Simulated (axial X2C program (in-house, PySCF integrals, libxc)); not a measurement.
Low determinants of Bk

Calculated with an in-house all-electron X2C program for linear molecules (integrals from PySCF), basis dyall-cv3z (cores contracted in-house), spin-free (one-electron X2C) and two-component (2c, atomic mean-field Coulomb and Gaunt terms). Energies in eV from the lowest row of each column (rows without correlated energies are left out; n/a marks j-coupled starts, which PBE0 does not hold); electrons by l are Mulliken totals of the Hartree–Fock solution, and PBE0 can relax to another configuration under the same block occupation. Coupled cluster uses truncated natural virtuals with an MP2 remainder. Frozen shells in the correlated columns: 5 s, 4 p, 3 d, 1 f.

The low spin-free determinants:

```csv
electrons by l,"M_S, M_L",HF,MP2,CCSD(T),PBE0
s14 p30 d30 f23,"5/2, 4",0.05,0.03,0.00,0.05
s14 p30 d30 f23,"5/2, 5",0.00,0.00,0.00,0.26
s14 p30 d30 f23,"5/2, 2",0.15,0.12,0.08,0.00
s14 p30 d30 f23,"5/2, 3",0.23,0.16,0.12,0.01
s14 p30 d30 f23,"5/2, 0",0.25,0.19,0.14,0.07
s14 p30 d30 f23,"5/2, 2",0.43,0.29,0.27,0.14
s14 p30 d30 f23,"5/2, 3",0.43,0.29,0.28,0.24
s14 p30 d30 f23,"5/2, 0",0.99,0.68,0.58,0.22
```

And the two-component ones:

| electrons by l | 2M_J | HF | MP2 | CCSD(T) | PBE0 |
| --- | --- | --- | --- | --- | --- |
| s14 p30 d30 f23 | 15 | 0.35 | 0.00 | 0.00 | 0.03 |
| s14 p30 d30 f23 | 13 | 0.54 | 0.16 | 0.11 | 0.00 |
| s14 p30 d30 f23 | 11 | 0.91 | 0.46 | 0.41 | 0.14 |
| s14 p30 d30 f23 | 9 | 0.96 | 0.54 | 0.47 | 0.30 |
| s14 p30 d30 f23 | 11 | 1.17 | 0.67 | 0.62 | 0.39 |
| s14 p30 d30 f23 | 9 | 1.26 | 0.74 | 0.68 | 0.42 |
| s13.9 p30 d31.1 f22 | 17 | 0.00 | 2.20 | 1.52 | n/a |

Tabulated ground level (NIST Atomic Spectra Database): J = 15/2; in such heavy atoms levels mix terms and configurations.

Single determinants need not be terms or J levels, so several rows can belong to one term; PBE0 has no current term and treats spin collinearly, and Hartree–Fock breaks spherical symmetry, which spreads rows that should be degenerate. The search is wide but not exhaustive and can miss a configuration; gaps between s and d configurations can be off by some tenths of an eV with this basis and core.

The run took 12 min on 1 thread of Arm Neoverse V1, on a shared host.
